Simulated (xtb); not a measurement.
xtb input (GFN-FF):

```bash
xtb mol.xyz --gfnff --opt tight --chrg 0 --uhf 0
```
mol.xyz:
```
4

B     -0.94737187     0.04646185     0.00409826
F     -1.66651513    -1.05227859     0.00551629
F     -1.55553930     1.21029743     0.00842209
Br     0.96386712    -0.04727082    -0.00416962
```

Output:

```
           -------------------------------------------------
          |                Calculation Setup                |
           -------------------------------------------------

          ==================== Thresholds ====================
          CN  :   150.00000
          rep :   500.00000
          disp:  2500.00000
          HB1 :   250.00000
          HB2 :   450.00000

          Pauling EN used:
          Z : 5  EN :  2.04
          Z : 9  EN :  3.98
          Z :35  EN :  2.96
          electric field strengths (au): 0.000

           -------------------------------------------------
          |           Force Field Initialization            |
           -------------------------------------------------

          distances ...
          ----------------------------------------
          generating topology and atomic info file ...
          pair mat ...
          computing topology distances matrix with Floyd-Warshall algo ...
          making topology EEQ charges ...
          #fragments for EEQ constrain: 1
          ----------------------------------------
          generating topology and atomic info file ...
          pair mat ...
          computing topology distances matrix with Floyd-Warshall algo ...
          making topology EEQ charges ...
          #fragments for EEQ constrain: 1
          rings ...
          # BATM   0
          # H in HB   0
          doing iterative Hueckel for 1 subsystem(s) ...

  atom   neighbors  erfCN metchar sp-hybrid imet pi  qest     coordinates
    1  B       3    2.79   0.00         2    0    1   0.284   -1.790273    0.087800    0.007745
    2  F       1    1.00   0.00         0    0    1  -0.202   -3.149257   -1.988518    0.010424
    3  F       1    1.00   0.00         0    0    1  -0.202   -2.939543    2.287131    0.015915
    4  Br      1    1.02   0.00         0    0    0   0.121    1.821445   -0.089329   -0.007879

          #atoms :   4
          #bonds :   3
          #angl  :   3
          #tors  :   1
          #nmol  :   1
          #optfrag :   1
           -------------------------------------------------
          |                   G F N - F F                   |
          |          A general generic force-field          |
          |                  Version 1.0.3                  |
           -------------------------------------------------
          Number of HB bonds (bound hydrogen)     0
          Number of HB bonds (unbound hydrogen)   0
          Number of XB bonds                      0

[...]
   maximum displ.:     0.0004497 α      in ANC's #4, #3, #5, ...

   *** GEOMETRY OPTIMIZATION CONVERGED AFTER 8 ITERATIONS ***

------------------------------------------------------------------------
 total energy gain   :        -0.0019599 Eh       -1.2298 kcal/mol
 total RMSD          :         0.0700972 a0        0.0371 Å
 total power (kW/mol):        -0.6431985 (step)-4284.1520 (real)
------------------------------------------------------------------------

 ANCopt (total)                0 d,  0 h,  0 min,  0.001 sec
 optimizer setup                ...        0 min,  0.000 sec ( 10.270%)
 model hessian                  ...        0 min,  0.000 sec (  8.142%)
 ANC generation                 ...        0 min,  0.000 sec (  6.064%)
 coordinate transformation      ...        0 min,  0.000 sec (  2.040%)
 single point calculation       ...        0 min,  0.000 sec ( 19.093%)
 optimization log               ...        0 min,  0.000 sec ( 15.130%)
 hessian update                 ...        0 min,  0.000 sec (  1.416%)
 rational function              ...        0 min,  0.000 sec ( 15.245%)

================
 final structure:
================
4
 xtb: 6.7.1
B           -0.97614351070800        0.04787289425591        0.00422272613943
F           -1.67722811493910       -1.08576290412569        0.00551186048663
F           -1.56292405206031        1.24466931273969        0.00850480744261
Br           1.01073649770741       -0.04956943286991       -0.00437237406867

 Bond Distances (Angstroems)
 ---------------------------
B1-F2=1.3329         B1-F3=1.3329         B1-Br4=1.9893        F2-B1=1.3329         F3-B1=1.3329         Br4-B1=1.9893
 F  B  Rav=1.3329 sigma=0.0000  Rmin=1.3329  Rmax=1.3329     2
 Br B  Rav=1.9893 sigma=0.0000  Rmin=1.9893  Rmax=1.9893     1

 selected bond angles (degree)
 --------------------
F3-B1-F2=122.15                Br4-B1-F2=118.93               Br4-B1-F3=118.93

 selected dihedral angles (degree)
 ---------------------------------

           -------------------------------------------------
          |                Final Singlepoint                |
           -------------------------------------------------
         :::::::::::::::::::::::::::::::::::::::::::::::::::::
         ::                     SUMMARY                     ::
         :::::::::::::::::::::::::::::::::::::::::::::::::::::
         :: total energy              -0.291084705252 Eh    ::
         :: gradient norm              0.000222081892 Eh/a0 ::
         ::.................................................::
         :: bond energy               -0.273513556025 Eh    ::
         :: angle energy               0.001014375644 Eh    ::
         :: torsion energy             0.000000000000 Eh    ::
         :: repulsion energy           0.015625574343 Eh    ::
         :: electrostat energy        -0.033134091796 Eh    ::
         :: dispersion energy         -0.001077007419 Eh    ::
         :: HB energy                  0.000000000000 Eh    ::
         :: XB energy                  0.000000000000 Eh    ::
         :: bonded atm energy          0.000000000000 Eh    ::
         :: external energy            0.000000000000 Eh    ::
         :: add. restraining           0.000000000000 Eh    ::
         :: total charge               0.000000000000 e     ::
         :::::::::::::::::::::::::::::::::::::::::::::::::::::

           -------------------------------------------------
          |                Property Printout                |
           -------------------------------------------------

molecular dipole:
                 x           y           z       tot (Debye)
 q only:        1.112      -0.055      -0.005       2.830
           -------------------------------------------------
          |                Geometry Summary                 |
           -------------------------------------------------

      molecular mass/u    :      128.7113622
   center of mass at/Å    :        0.0672091      -0.0032961      -0.0002907
  moments of inertia/u·Å² :        0.5171356E+02   0.1915398E+03   0.2432534E+03
rotational constants/cm⁻¹ :        0.3259809E+00   0.8801110E-01   0.6930071E-01

 * 3 selected distances

     #   Z          #   Z                                           value/Å
     1   5 B        2   9 F                                       1.3329110
     1   5 B        3   9 F                                       1.3329110 (min)
     1   5 B        4  35 Br                                      1.9892868 (max)

 * 2 distinct bonds (by element types)

   Z      Z             #   av. dist./Å        max./Å        min./Å
   5 B    9 F           2     1.3329110     1.3329110     1.3329110
   5 B   35 Br          1     1.9892868     1.9892868     1.9892868

optimized geometry written to: xtbopt.xyz

           -------------------------------------------------
          | TOTAL ENERGY               -0.291084705252 Eh   |
          | GRADIENT NORM               0.000222081892 Eh/α |
           -------------------------------------------------
########################################################################
[WARNING] Runtime exception occurred
-1- gfnff_setup: Could not read topology file.
########################################################################

------------------------------------------------------------------------
------------------------------------------------------------------------
 total:
Note: The following floating-point exceptions are signalling: IEEE_UNDERFLOW_FLAG IEEE_DENORMAL
normal termination of xtb
 SCF:
 ANC optimizer:
```
